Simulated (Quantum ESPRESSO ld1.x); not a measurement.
Results of a calculation; reference values are marked as such.
All-electron atom: the arsenic ion As2+ in [Ar] 3d10 4s2 4p1. Code: ld1.x of Quantum ESPRESSO 7.5. Model: non-relativistic Kohn-Sham, PW91, spin-unpolarised, spherical densities, point nucleus.

Radial electron density D(r) = 4 pi r^2 rho(r):

```
   r/bohr * D(r) (the largest magnitude, 47.1, reaches the edge; | marks zero)
 0.001521 |*
 0.002028 |*
 0.002705 | *
 0.003608 |   *
 0.004813 |     *
 0.006419 |         *
 0.008561 |              *
  0.01142 |                     *
  0.01535 |                              *
  0.02048 |                                       *
  0.02731 |                                             *
  0.03642 |                                              *
  0.04858 |                                         *
   0.0648 |                                     *
  0.08642 |                                        *
   0.1153 |                                                  *
   0.1537 |                                                      *
    0.205 |                                            *
   0.2735 |                              *
   0.3648 |                              *
   0.4865 |                                   *
   0.6489 |                             *
   0.8654 |               *
    1.154 |     *
    1.552 |  *
     2.07 | *
    2.761 |*
    3.682 *
    4.911 *
     6.55 *
```

D(r) has 3 maxima, at r = 0.0328, 0.145, 0.494 bohr, and minima at 0.0685, 0.316 bohr, inside which lie 2.10, 11.06 electrons.

Run time: the run behind this took 0.57 s (wall time) on one thread (processor not recorded).
